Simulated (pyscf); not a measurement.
**Routes from GeH₂ (SMILES [GeH2]) [singlet] + F–GeH₃ (SMILES [F][GeH3])**

Candidate steps break at most two bonds and form at most two. Each was searched with GFN2-xTB (tblite) first. Single points on ωB97X-D3(BJ)/def2-SVP structures (PySCF, gas phase). Correlated levels are frozen-core, on RHF or UHF. ΔMP2 is the change of the MP2 total energy from the triple- to the quadruple-zeta basis. Energies: CCSD(T)/def2-TZVPP + ΔMP2(QZVPP), eV, from the separated reactants, singlet surface; ΔG‡ with ideal gas, 1 atm, RRHO with modes under 100 cm⁻¹ raised to 100, one conformer, R ln 2 for chiral ones without a mode under 150 cm⁻¹.

```
products                                            type    ΔE‡     ΔE  ΔG‡ 298 K  ΔG‡ 900 K  ν‡ (cm⁻¹)
-----------  -------------------------------------------  -----  -----  ---------  ---------  ---------
F–GeH₂–GeH₃  insertion (Ge–H broken, Ge–Ge, Ge–H formed)  -0.22  -2.06       0.26       1.16       256i
F–GeH₂–GeH₃  insertion (F–Ge broken, Ge–Ge, F–Ge formed)  -0.08  -2.06       0.42       1.30       238i
```

Row 1: On the reactant side the descent ends in an adduct with a Ge–Ge contact, 0.40 eV under the separated species and 0.07 eV under the saddle at ωB97X-D3(BJ)/def2-TZVP. Row 2: On the reactant side the descent ends in an adduct with a F–Ge contact, 0.50 eV under the separated species and 0.23 eV under the saddle at ωB97X-D3(BJ)/def2-TZVP. 

Candidates for which no direct saddle was found, with how the search ended (this doesn't prove that none exists):
- GeH₄ + F–GeH:: saddle found joins the same species on both sides
- F–GeH=GeH₂ + H₂: search ended on a saddle between other species

Plain bond fissions and candidates not yet searched are not listed, and one of them may be faster. Each barrier is that of the saddle found; lower ones may exist. The CCSD(T) − MP2 part came from the unnamed code, without density fitting, on the same reference. The frozen core leaves the outer d or s,p core shells of the metals and heavy elements correlated in the MP2 and CC values, and def2-TZVPP describes them poorly, which can shift differences by a few kcal/mol. Elements up to Kr have no core potential and no relativistic terms here.
